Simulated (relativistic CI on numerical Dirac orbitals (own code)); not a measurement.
Radial Dirac CI calculation of Te XLVIII.

Command:

```sh
python run_levels.py task.json out
```

Input:

```
atom Te  Z=52  charge=47  electrons=5
nucleus A=130  rms_radius_fm=4.7423
hamiltonian dirac-coulomb  breit=on  qed=on  c_scale=1
orbitals kli  potential=per-configuration
slater_scale 0.5
correlation none
mixing on
grid step=0.0125 r_max=2.7
scf mixing=0.4 start=green max_iterations=150 tolerance=2e-08 node_fill=0.05
configurations
  [He] 2s2 2p
  [He] 2s 2p2
end
```

Output:

```
SCF 1: [He] 2s2 2p
 iter      energy (Ha)   residual   last orbital (Ha)
    1     -3734.831199   1.80e+00   -333.32184
    2     -3736.126822   1.07e+00   -320.18056
    3     -3736.852486   7.76e-03   -301.34236
    4     -3736.852418   1.18e-03   -301.24501
    5     -3736.852399   1.10e-05   -301.22923
    6     -3736.852399   1.81e-06   -301.22942
    7     -3736.852399   1.05e-07   -301.22942
    8     -3736.852399   8.19e-10   -301.22942
SCF 2: [He] 2s 2p2
 iter      energy (Ha)   residual   last orbital (Ha)
    1     -3721.503513   1.87e+00   -333.32184
    2     -3722.974713   1.12e+00   -319.65169
    3     -3723.795574   1.22e-02   -299.98716
    4     -3723.795586   8.76e-04   -300.02572
    5     -3723.795580   1.65e-05   -300.01069
    6     -3723.795580   2.73e-06   -300.01084
    7     -3723.795580   9.27e-09   -300.01083
orbital energies (Ha): 1s -1329.6445  2s -318.5240  2p1/2 -312.8804  2p3/2 -301.2294
configuration averages (Ha): Dirac-Coulomb, Breit, QED
  2s2 2p                       -3736.852399    2.574544    3.235440
  2s 2p2                       -3723.795580    2.611256    3.045235
levels: no., configuration, term, J, E (cm-1), weight
   1 2s2 2p                 2P*  1/2              0.0  1.00
   2 2s 2p2                 4P   1/2        1229037.4  0.52
   3 2s2 2p                 2P*  3/2        2473793.6  1.00
   4 2s 2p2                 4P   3/2        3479322.0  0.91
   5 2s 2p2                 2D   5/2        3595021.7  0.61
   6 2s 2p2                 2P   1/2        3793208.4  0.69
   7 2s 2p2                 2D   3/2        3796198.2  0.63
   8 2s 2p2                 4P   5/2        5993977.2  0.61
   9 2s 2p2                 2P   3/2        6291244.3  0.61
  10 2s 2p2                 2S   1/2        6294274.3  0.69
lowest total energy -3738.556735 Ha
end: converged
```

Against the reference input this run has: Slater scale 0.5. The reference run ends at -3738.556735 Ha with Breit and QED terms.
